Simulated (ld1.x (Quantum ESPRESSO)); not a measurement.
**PBE RRKJ dataset for scandium (Sc), scalar-relativistic all-electron reference.**

The input file (ld1.x (Quantum ESPRESSO) 7.5):

```
&input
   title='Sc', zed=21., rel=1, dft='PBE', iswitch=3,
   config='[Ar] 3d1 4s2 4p0',
   nld=3, rlderiv=1.75, eminld=-6.0, emaxld=5.0, deld=0.02
 /
 &inputp
   pseudotype=2, tm=.false., rho0=0.005, lloc=1,
   nlcc=.false.,
   file_pseudopw='Sc.UPF', file_wfcaegen='ae.wfc', file_wfcncgen='nc.wfc', file_beta='beta', file_chi='chi'
 /
3
3S  1  0   2.00   0.00  1.25  1.25  0.0
3D  3  2   1.00   0.00  1.60  1.60  0.0
3P  2  1   6.00   0.00  1.55  1.55  0.0
 &test
   configts(1)='3s2 3p6 3d1 4s2 4p0'
 /
```

Command:

```bash
ld1.x < Sc.in > Sc.out
```

Resulting log (shortened: banner, matrices, multipoles, cross overlaps and the repeated all-electron block are left out):

```
Program LD1 v.7.5
     --------------------------- All-electron run ----------------------------

     Sc
     scalar relativistic calculation

     atomic number is 21.00
     dft =PBE   lsd =0 sic =0 latt =0  beta=0.20 tr2=1.0E-14
     Exchange-correlation= PBE
                           (   1   4   3   4   0   0   0)
     mesh =1173 r(mesh) = 100.03074 a.u. xmin = -7.00 dx = 0.01250
     1 Ry =  13.60569312 eV, c = 137.03599908

     n l     nl                  e(Ry)          e(Ha)          e(eV)
     1 0     1S 1( 2.00)      -323.1935      -161.5967     -4397.2714
     2 0     2S 1( 2.00)       -34.8626       -17.4313      -474.3293
     2 1     2P 1( 6.00)       -28.5366       -14.2683      -388.2602
     3 0     3S 1( 2.00)        -4.0453        -2.0226       -55.0389
     3 1     3P 1( 6.00)        -2.4714        -1.2357       -33.6245
     3 2     3D 1( 1.00)        -0.2376        -0.1188        -3.2333
     4 0     4S 1( 2.00)        -0.3074        -0.1537        -4.1829
     4 1     4P 1( 0.00)        -0.1078        -0.0539        -1.4672

     final scf error:  6.8E-15 reached in  24 iterations

     Etot =   -1528.114898 Ry,    -764.057449 Ha,  -20791.062353 eV

     Ekin =    1539.719939 Ry,     769.859969 Ha,   20948.956985 eV
     Encl =   -3630.004249 Ry,   -1815.002125 Ha,  -49388.723849 eV
     Eh   =     639.917212 Ry,     319.958606 Ha,    8706.517205 eV
     Exc  =     -77.747799 Ry,     -38.873899 Ha,   -1057.812693 eV

     normalization and overlap integrals

     s(1S/1S) =  1.000000  <r> =   0.0730  <r2> =    0.0072  r(max) =   0.0476
     s(2S/2S) =  1.000000  <r> =   0.3435  <r2> =    0.1396  r(max) =   0.2845
     s(2P/2P) =  1.000000  <r> =   0.3077  <r2> =    0.1170  r(max) =   0.2329
     s(3S/3S) =  1.000000  <r> =   1.0748  <r2> =    1.3329  r(max) =   0.9213
     s(3P/3P) =  1.000000  <r> =   1.1685  <r2> =    1.6103  r(max) =   0.9685
     s(3D/3D) =  1.000000  <r> =   1.8688  <r2> =    4.8199  r(max) =   1.0974
     s(4S/4S) =  1.000000  <r> =   3.7207  <r2> =   15.9307  r(max) =   3.1361
     s(4P/4P) =  1.000000  <r> =   5.0669  <r2> =   30.1083  r(max) =   4.0268

     ------------------------ End of All-electron run ------------------------

     --------------------- Generating NC pseudopotential ---------------------

      Generating local pot.: lloc=1, matching radius rcloc =   1.5500

      Wfc   3S  rcut= 1.259  Estimated cut-off energy=       31.11 Ry
      Using 4 Bessel functions for this wfc, rho(0) = 0.005
      This function has    0 nodes for 0 < r <    1.259

      Wfc   3D  rcut= 1.617  Estimated cut-off energy=       88.70 Ry
      This function has    0 nodes for 0 < r <    1.617

     ------------------- End of pseudopotential generation -------------------

     Computing logarithmic derivative in   1.75373
     Computing logarithmic derivative in   1.75373
     Computing the partial wave expansion
     R is outside the sphere for l=    0 j= 0.00
       no projector for channel:   1
     R is outside the sphere for l=    2 j= 0.00

     ---------------------- Testing the pseudopotential ----------------------

     Sc
     scalar relativistic calculation

     atomic number is 21.00   valence charge is 11.00
     dft =PBE   lsd =0 sic =0 latt =0  beta=0.20 tr2=1.0E-14
     mesh =1173 r(mesh) = 100.03074 xmin = -7.00 dx = 0.01250

     n l     nl             e AE (Ry)        e PS (Ry)    De AE-PS (Ry)
     1 0     3S   1( 2.00)       -4.04529       -4.04529        0.00000
     2 1     3P   1( 6.00)       -2.47136       -2.47137        0.00001
     3 2     3D   1( 1.00)       -0.23765       -0.23765       -0.00000
     2 0     4S   1( 2.00)       -0.30744       -0.31010        0.00266
     3 1     4P   1( 0.00)       -0.10784       -0.10866        0.00083

     eps = 9.0E-15  iter = 56

     Etot =   -1528.114898 Ry,    -764.057449 Ha,  -20791.062353 eV
     Etotps =   -93.030357 Ry,     -46.515178 Ha,   -1265.742486 eV

     Ekin =      35.868515 Ry,      17.934257 Ha,     488.016007 eV
     Encl =    -190.612259 Ry,     -95.306129 Ha,   -2593.411895 eV
     Ehrt =      72.773825 Ry,      36.386912 Ha,     990.138330 eV
     Ecxc =     -11.858407 Ry,      -5.929204 Ha,    -161.341853 eV
     Epseu=       0.797969 Ry,       0.398985 Ha,      10.856925 eV

     ---------------------- End of pseudopotential test ----------------------
```

Generation and configuration tests took about 2.9 s on one core of a shared server CPU.

Transferability test of the new file with ld1.x, input:

```
&input
   title='Sc', zed=21., rel=1, dft='PBE', iswitch=2,
   config='[Ar] 3d1 4s2 4p0'
 /
 &test
   file_pseudo='Sc.UPF', nconf=8,
   configts(1)='3s2 3p6 3d1 4s2 4p0',
   configts(2)='3s2 3p6 3d1 4s1 4p0',
   configts(3)='3s2 3p6 3d1 4s0 4p0',
   configts(4)='3s2 3p6 3d0 4s0 4p0',
   configts(5)='3s2 3p6 3d1 4s0 4p1',
   configts(6)='3s2 3p6 3d2 4s1 4p0',
   configts(7)='3s2 3p6 3d1 4s0 4p2',
   configts(8)='3s2 3p6 3d1.5 4s1.5 4p0'
 /
```

```bash
ld1.x < Sc.test.in > Sc.test.out
```

Pseudopotential blocks of its output, shortened (energy terms left out; the distinct warnings before each block abridged to one line each):

```
     ---------------------- Testing the pseudopotential ----------------------

     n l     nl             e AE (Ry)        e PS (Ry)    De AE-PS (Ry)
     1 0     3S   1( 2.00)       -4.04529       -4.04529        0.00000
     2 1     3P   1( 6.00)       -2.47136       -2.47137        0.00001
     3 2     3D   1( 1.00)       -0.23765       -0.23765       -0.00000
     2 0     4S   1( 2.00)       -0.30744       -0.31010        0.00266
     3 1     4P   1( 0.00)       -0.10784       -0.10866        0.00083

     eps = 7.0E-15  iter = 50

     Etot =   -1528.114898 Ry,    -764.057449 Ha,  -20791.062354 eV
     Etotps =   -93.030357 Ry,     -46.515178 Ha,   -1265.742486 eV

     ---------------------- End of pseudopotential test ----------------------

          ---------------------- Testing the pseudopotential ----------------------

     n l     nl             e AE (Ry)        e PS (Ry)    De AE-PS (Ry)
     1 0     3S   1( 2.00)       -4.55962       -4.56249        0.00287
     2 1     3P   1( 6.00)       -2.98553       -2.98824        0.00271
     3 2     3D   1( 1.00)       -0.73259       -0.73488        0.00229
     2 0     4S   1( 1.00)       -0.71496       -0.71962        0.00467
     3 1     4P   1( 0.00)       -0.46454       -0.46692        0.00238

     eps = 7.3E-15  iter = 38

     Etot =   -1527.608007 Ry,    -763.804003 Ha,  -20784.165754 eV
     Etotps =   -92.519826 Ry,     -46.259913 Ha,   -1258.796356 eV
     dEtot_ae =       0.506891 Ry
     dEtot_ps =       0.510531 Ry,   Delta E=      -0.003640 Ry

     ---------------------- End of pseudopotential test ----------------------

          ---------------------- Testing the pseudopotential ----------------------

     n l     nl             e AE (Ry)        e PS (Ry)    De AE-PS (Ry)
     1 0     3S   1( 2.00)       -5.17445       -5.18131        0.00686  !
     2 1     3P   1( 6.00)       -3.59787       -3.60436        0.00649  !
     3 2     3D   1( 1.00)       -1.31651       -1.32206        0.00555  !
     2 0     4S   1( 0.00)       -1.16788       -1.17562        0.00774  !
     3 1     4P   1( 0.00)       -0.86361       -0.86867        0.00506  !

     eps = 9.2E-15  iter =189

     Etot =   -1526.669560 Ry,    -763.334780 Ha,  -20771.397535 eV
     Etotps =   -91.575237 Ry,     -45.787618 Ha,   -1245.944570 eV
     dEtot_ae =       1.445338 Ry
     dEtot_ps =       1.455120 Ry,   Delta E=      -0.009782 Ry

     ---------------------- End of pseudopotential test ----------------------

          ---------------------- Testing the pseudopotential ----------------------

     n l     nl             e AE (Ry)        e PS (Ry)    De AE-PS (Ry)
     1 0     3S   1( 2.00)       -6.35247       -6.35054       -0.00193
     2 1     3P   1( 6.00)       -4.74819       -4.74850        0.00031
     3 2     3D   1( 0.00)       -2.37412       -2.36989       -0.00423
     2 0     4S   1( 0.00)       -1.83203       -1.84366        0.01164  !
     3 1     4P   1( 0.00)       -1.44936       -1.45835        0.00899  !

     eps = 9.9E-15  iter =176

     Etot =   -1524.841626 Ry,    -762.420813 Ha,  -20746.527221 eV
     Etotps =   -89.745276 Ry,     -44.872638 Ha,   -1221.046680 eV
     dEtot_ae =       3.273272 Ry
     dEtot_ps =       3.285081 Ry,   Delta E=      -0.011809 Ry

     ---------------------- End of pseudopotential test ----------------------

          Warning: convergence not achieved
     ---------------------- Testing the pseudopotential ----------------------

     n l     nl             e AE (Ry)        e PS (Ry)    De AE-PS (Ry)
     1 0     3S   1( 2.00)       -4.64854       -4.65220        0.00366
     2 1     3P   1( 6.00)       -3.07339       -3.07685        0.00346
     3 2     3D   1( 1.00)       -0.80993       -0.81286        0.00293
     2 0     4S   1( 0.00)       -0.76187       -0.76700        0.00513  !
     3 1     4P   1( 1.00)       -0.50828       -0.51099        0.00271

     eps = 2.7E-14  iter =201

     Etot =   -1527.355903 Ry,    -763.677951 Ha,  -20780.735705 eV
     Etotps =   -92.265363 Ry,     -46.132681 Ha,   -1255.334214 eV
     dEtot_ae =       0.758995 Ry
     dEtot_ps =       0.764994 Ry,   Delta E=      -0.005999 Ry

     ---------------------- End of pseudopotential test ----------------------

          ---------------------- Testing the pseudopotential ----------------------

     n l     nl             e AE (Ry)        e PS (Ry)    De AE-PS (Ry)
     1 0     3S   1( 2.00)       -3.83249       -3.83443        0.00194
     2 1     3P   1( 6.00)       -2.27013       -2.27124        0.00111
     3 2     3D   1( 2.00)       -0.10033       -0.10140        0.00107
     2 0     4S   1( 1.00)       -0.26152       -0.26371        0.00218
     3 1     4P   1( 0.00)       -0.08693       -0.08757        0.00064

     eps = 8.7E-15  iter = 94

     Etot =   -1527.992327 Ry,    -763.996163 Ha,  -20789.394689 eV
     Etotps =   -92.906124 Ry,     -46.453062 Ha,   -1264.052214 eV
     dEtot_ae =       0.122571 Ry
     dEtot_ps =       0.124233 Ry,   Delta E=      -0.001662 Ry

     ---------------------- End of pseudopotential test ----------------------

          Warning: convergence not achieved
     ---------------------- Testing the pseudopotential ----------------------

     n l     nl             e AE (Ry)        e PS (Ry)    De AE-PS (Ry)
     1 0     3S   1( 2.00)       -4.22795       -4.22957        0.00162
     2 1     3P   1( 6.00)       -2.65288       -2.65438        0.00150
     3 2     3D   1( 1.00)       -0.39726       -0.39843        0.00117
     2 0     4S   1( 0.00)       -0.40093       -0.40439        0.00346
     3 1     4P   1( 2.00)       -0.18429       -0.18563        0.00134

     eps = 4.8E-14  iter =201

     Etot =   -1527.697869 Ry,    -763.848934 Ha,  -20785.388386 eV
     Etotps =   -92.609342 Ry,     -46.304671 Ha,   -1260.014284 eV
     dEtot_ae =       0.417029 Ry
     dEtot_ps =       0.421015 Ry,   Delta E=      -0.003986 Ry

     ---------------------- End of pseudopotential test ----------------------

          ---------------------- Testing the pseudopotential ----------------------

     n l     nl             e AE (Ry)        e PS (Ry)    De AE-PS (Ry)
     1 0     3S   1( 2.00)       -3.91887       -3.92048        0.00161
     2 1     3P   1( 6.00)       -2.35170       -2.35279        0.00108
     3 2     3D   1( 1.50)       -0.15306       -0.15411        0.00105
     2 0     4S   1( 1.50)       -0.27934       -0.28181        0.00247
     3 1     4P   1( 0.00)       -0.09405       -0.09481        0.00076

     eps = 9.8E-15  iter = 63

     Etot =   -1528.064949 Ry,    -764.032474 Ha,  -20790.382761 eV
     Etotps =   -92.979396 Ry,     -46.489698 Ha,   -1265.049129 eV
     dEtot_ae =       0.049949 Ry
     dEtot_ps =       0.050961 Ry,   Delta E=      -0.001012 Ry

     ---------------------- End of pseudopotential test ----------------------
```
